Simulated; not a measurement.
The technetium ion Tc+, configuration [Kr] 4d5 5s1 (the NIST ground configuration).

Method: scalar-relativistic Kohn-Sham, SCAN, spin-unpolarised, spherical densities, finite nucleus; meta-GGA in the generalised Kohn-Sham scheme; Fermi nuclear charge, rms radius 4.4112 fm; computed with a radial shooting solver on a logarithmic mesh with Libxc functionals.

Energy parts (eV):
| part | energy |
|---|---|
| total | -116632.103 |
| kinetic | 120433.365 |
| electron-nucleus | -280746.586 |
| Hartree | 47186.147 |
| exchange-correlation | -3505.030 |

Orbitals (lengths in bohr, moments of r in powers of bohr; r(max) is where P^2 peaks; r(90%) holds 90 % of the orbital's charge):
orbital  occ.  eigenvalue (eV)  r(90%)   r(max)     <r^2>
1s          2        -20920.83  0.0614  0.02228  0.001587
2s          2        -3005.178   0.231   0.1260   0.02635
2p          6        -2687.188   0.212   0.1009   0.02077
3s          2        -535.5544   0.611   0.3717    0.1965
3p          6        -430.1091   0.627   0.3655    0.2010
3d         10        -260.3660   0.636   0.3122    0.1910
4s          2         -83.2404    1.54   0.9521     1.274
4p          6         -54.3664    1.74    1.024     1.578
4d          5         -14.1488    2.67    1.260     3.378
5s          1         -11.3669    4.43    2.634     10.38

The highest occupied level is 5s at -11.367 eV. Summed over all electrons, <r^2> = 42.98 bohr^2, which gives a Langevin (diamagnetic) susceptibility term of -34 x 10^-6 cm^3/mol. The density falls to 0.001 e/bohr^3 at r = 4.22 bohr. For comparison, the ionisation energy in NIST's Atomic Spectra Database is 15.260 eV (semi-empirical). In exact Kohn-Sham theory the highest level is minus the ionisation energy, but local and semilocal functionals leave it too shallow, through self-interaction and a potential that decays too fast; potentials with the right tail come closer. The electron density at the nucleus is 1.022e+05 e/bohr^3 (large components only).

Beside tabulated values, note that spin-unpolarised runs miss the spin-polarisation part of the exchange energy of open shells.

The calculation behind this took 0.1 s of wall time on one thread (processor not recorded).
